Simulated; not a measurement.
Start from `C=[CH][Al]([F])[F]` and change one atom or group to get `[NH2][Al]([F])[F]`.

PBE0-D4/def2-TZVP geometries, multiplicity 1. Each molecule was computed in one conformer, which needn't be the lowest.

```tsv
property	`C=[CH][Al]([F])[F]`
HOMO–LUMO gap (ωB97M-V/def2-TZVPP) / eV	11.40
HOMO energy (PBE0/def2-TZVPP) / eV	-8.57
HOMO–LUMO gap (PBE/def2-TZVPP) / eV	5.17
HOMO–LUMO gap (PBE0/def2-TZVPP) / eV	7.21
HOMO energy (PBE/def2-TZVPP) / eV	-7.46
HOMO energy (B3LYP/def2-TZVPP) / eV	-8.32
```

What does the change do to each property? (Best estimate.)

The program gave:
```tsv
property	`[NH2][Al]([F])[F]`	shift
HOMO–LUMO gap (ωB97M-V/def2-TZVPP) / eV	11.35	-0.05
HOMO energy (PBE0/def2-TZVPP) / eV	-8.04	0.53
HOMO–LUMO gap (PBE/def2-TZVPP) / eV	5.05	-0.12
HOMO–LUMO gap (PBE0/def2-TZVPP) / eV	7.37	0.16
HOMO energy (PBE/def2-TZVPP) / eV	-6.58	0.88
HOMO energy (B3LYP/def2-TZVPP) / eV	-7.79	0.53
```

With PBE0 the HOMO rises by 0.53 eV and the LUMO rises by 0.69 eV, so the gap widens by about 0.16 eV. PBE moves the HOMO by 0.88 eV and ωB97M-V by 0.37 eV. The zero-point energy changes by -42.8 kJ/mol with -6 modes.

B3LYP here is the variant with VWN-RPA as its local correlation; programs differ in this.

Positive LUMOs are unbound, so they and the gaps depend on the basis.

Wall times of runs on species here (6 to 8 atoms): PBE0-D4/def2-TZVPP single point (2 runs), 1.1 to 3 s each; B97M-V/def2-TZVPP single point (2 runs), 3 to 8.5 s each; PBE0-D4/def2-TZVP relaxation (2 runs), 7.5 to 22 s each; PBE0-D4/def2-TZVP vibrational analysis (2 runs), 30 s to 1.9 min each. They ran on 2 to 4 threads of Arm Neoverse V1 (where recorded). Some hosts were shared with other jobs. The program was a development build.
